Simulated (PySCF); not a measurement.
**Electron correlation in Rf⁹²⁺ (rutherfordium, charge +92)**

[Ne] 3s2, closed-shell 1S. Calculation: PySCF 2.14, in an even-tempered Gaussian basis (16 s from 39 bohr⁻², ratio 2.5; 13 p from 51 bohr⁻², ratio 2.5; 4 d from 180 bohr⁻², ratio 2.7; 4 f from 270 bohr⁻², ratio 2.7); scalar relativity by spin-free X2C-1e. Frozen: 1s2; 10 electrons correlated; the 18 highest virtual orbitals of each spin left out.

```csv
level,correlation energy (mhartree)
CCSD,-522.43
(T),-0.10
CCSD(T),-522.53
```

Diagnostics: T1 = 3.6e-05, D1 = 0.0001, largest double amplitude 0.012.

Cost of the coupled-cluster step: of the order of 8 core-seconds, for 10 correlated electrons.

At this charge the one-electron X2C treatment keeps the bare 1/r₁₂, with no two-electron picture change or Breit term. The effect here is smaller than on the frozen 1s shell; and a scalar Hamiltonian misses the large spin-orbit splitting of the p shells, which matters for ns² → np² pairs.
